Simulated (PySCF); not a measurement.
# Computed spin Hamiltonian

C₂H₉O₂Si₃ (doublet state).
Cartesian coordinates in Å at the GFN2-xTB level; atoms count from 1:
```xyz
16
C2H9O2Si3 angstrom
C      2.6769    0.5393    0.9140
C      1.3422    0.1461    0.3291
O      0.6260    0.9839   -0.2635
Si     0.7333   -1.5901    0.3604
O     -0.7032   -1.7860   -0.2976
Si    -1.8875   -0.9275   -1.1198
Si    -1.9876    1.2359   -0.3411
H      3.1167   -0.2767    1.4802
H      3.3580    0.8305    0.1146
H      2.5456    1.4067    1.5594
H      1.1008   -2.7678    1.1059
H     -3.0015   -1.8465   -0.8543
H     -1.4957   -1.1456   -2.5185
H     -1.5950    1.3959    1.0628
H     -3.4364    1.5620   -0.3349
H     -1.4001    2.2489   -1.2080
```

The hyperfine couplings belong to this conformer and change with its torsions.

Identity: `CC(=O)[SiH]O[SiH2][SiH3]` [radical].

Level of theory: UKS B3LYP, pcH-1 on C H O Si, non-relativistic, mean-field spin-orbit, GIAO (PySCF 2.14.0). Isolated species at its GFN2-xTB geometry (one conformer only). The geometry wasn't refined by DFT: couplings that depend on bond lengths, twists or pyramidal angles can differ widely from those at the functional's own minimum, by a factor of two or more for some ions and for spin on atoms past the first row. No stability test was run, so a lower SCF solution isn't excluded.

```json
{"g1, g2, g3": "2.00202, 2.00307, 2.00486", "g_iso": "2.00332", "Form of g": "rhombic: the two nearest values differ by 37 % of g3 − g1", "⟨S²⟩": "0.7565 (exact 0.7500)", "HOMO–LUMO gap, α and β orbitals": "4.10, 4.01 eV", "Total energy": "-1100.60840 Eh"}
```

Isotropic coupling and dipolar principal values T1 to T3, in mT; ρ(0) is the spin density at the nucleus (MHz turned into mT with g_iso):

| atom | isotope | a_iso | of which spin–orbit | T1 | T2 | T3 | Mulliken spin population | ρ(0) (bohr⁻³) |
| --- | --- | --- | --- | --- | --- | --- | --- | --- |
| C1 | 13C | -0.31 | 0.00 | -0.02 | 0.00 | 0.02 | -0.01 | -0.0076 |
| C2 | 13C | -0.40 | 0.00 | -0.43 | -0.16 | 0.59 | 0.08 | -0.0099 |
| O3 | 17O | -0.64 | 0.00 | -2.74 | 1.30 | 1.43 | 0.22 | 0.0297 |
| Si4 | 29Si | -4.54 | 0.03 | -4.56 | 2.26 | 2.31 | 0.67 | 0.1442 |
| O5 | 17O | -0.48 | 0.00 | -0.99 | 0.49 | 0.50 | 0.05 | 0.0221 |
| Si6 | 29Si | 0.08 | 0.00 | -0.02 | 0.00 | 0.01 | -0.01 | -0.0027 |
| Si7 | 29Si | -0.02 | 0.00 | -0.01 | 0.00 | 0.01 | 0.00 | 0.0006 |
| H8 | 1H | 0.00 | 0.00 | -0.08 | -0.07 | 0.15 | 0.00 | 0.0000 |
| H9 | 1H | 0.87 | 0.00 | -0.06 | -0.05 | 0.11 | 0.01 | 0.0055 |
| H10 | 1H | 0.45 | 0.00 | -0.07 | -0.05 | 0.12 | 0.00 | 0.0028 |
| H11 | 1H | -0.98 | 0.00 | -0.33 | 0.08 | 0.25 | -0.03 | -0.0062 |
| H12 | 1H | 0.03 | 0.00 | -0.04 | -0.04 | 0.08 | 0.00 | 0.0002 |
| H13 | 1H | 0.24 | 0.00 | -0.05 | -0.04 | 0.09 | 0.01 | 0.0015 |
| H14 | 1H | 0.07 | 0.00 | -0.07 | -0.04 | 0.11 | 0.00 | 0.0004 |
| H15 | 1H | 0.07 | 0.00 | -0.02 | -0.02 | 0.04 | 0.00 | 0.0005 |
| H16 | 1H | -0.02 | 0.00 | -0.05 | -0.05 | 0.10 | 0.00 | -0.0001 |

The Mulliken spin populations are largest on Si4 (+0.67), O3 (+0.22) and C2 (+0.08). The angles at Si4 add up to 358.2°, so it is nearly planar; its axial dipolar tensor and the negative coupling of its proton fit spin in a p orbital normal to that plane.

Axes: g2 points within 11° of the C2–O3 bond.

Under fast tumbling the dipolar parts average out, and these isotropic splittings remain: 1 × 1H (H11, I = 1/2, 2 lines) with 0.98 mT, 3 × 1H (H8/H9/H10, I = 1/2, 4 lines) with 0.44 mT, 2 × 1H (H12/H13, I = 1/2, 3 lines) with 0.14 mT and 3 × 1H (H14/H15/H16, I = 1/2, 4 lines) with 0.04 mT.

Means are taken over nuclei equivalent by connectivity, which assumes that they swap fast. The three 1H nuclei of mean +12.3 MHz run from 0.0 to 24.4 MHz in the frozen geometry. The 1H value of +3.8 MHz is a mean of couplings from 0.9 to 6.7 MHz in this one geometry, not an average over conformers.

The 17O coupling of O3 (-18.1 MHz) shows only in satellite lines or after enrichment, since that isotope makes up about 0.038 % of natural oxygen.

The 29Si coupling of Si4 (-127.2 MHz) shows only in satellite lines or after enrichment, since that isotope makes up about 4.7 % of natural silicon.

The spin density at the nucleus, in bohr⁻³, is negative for C2 (-0.0099), C1 (-0.0076) and H11 (-0.0062), for instance. A restricted open-shell determinant has no negative spin density anywhere; here it arises because α and β orbitals differ (spin polarisation).

On one thread, Arm Neoverse V1 (aarch64), no GPU, shared host, this took 2.4 min (with the writing of density and orbital grids) and 1.1 GiB of memory at its peak.
